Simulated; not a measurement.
Ho+, 66 electrons, occupied as [Xe] 4f12 (not the ground configuration). All-electron calculation, scalar-relativistic Kohn-Sham, PBE, spin-polarised, spherical densities, finite nucleus; open shells are filled with parallel spins first (spin-orbit coupling, left out, can overturn this in heavy ions); Fermi nuclear charge, rms radius 5.2022 fm. Program: a radial shooting solver on a logarithmic mesh with Libxc functionals.

Normalised radial functions P(r) = r R(r), r in bohr:

r	6s down
0.0008721	0.0123
0.001191	0.0157
0.001628	0.0200
0.002206	0.0249
0.003014	0.0307
0.004117	0.0369
0.00558	0.0425
0.007623	0.0466
0.01041	0.0467
0.01411	0.0400
0.01928	0.0231
0.02634	-0.0053
0.0357	-0.0401
0.04877	-0.0696
0.06663	-0.0698
0.0903	-0.0234
0.1234	0.0583
0.1685	0.1082
0.2284	0.0525
0.3121	-0.0893
0.4263	-0.1561
0.5778	-0.0291
0.7893	0.1892
1.078	0.2551
1.461	0.0701
1.997	-0.2596
2.728	-0.5173
3.697	-0.5622
5.05	-0.4030
6.899	-0.1847
9.35	-0.0505
12.77	-0.0064

6s down (empty): eigenvalue -7.601 eV, 5 radial nodes at r = 0.0251, 0.0994, 0.258, 0.602, 1.57 bohr, <r> = 3.93 bohr, 90 % of the charge inside 5.78 bohr.

Cost: the run behind this took 0.42 s of wall time on one thread (processor not recorded).
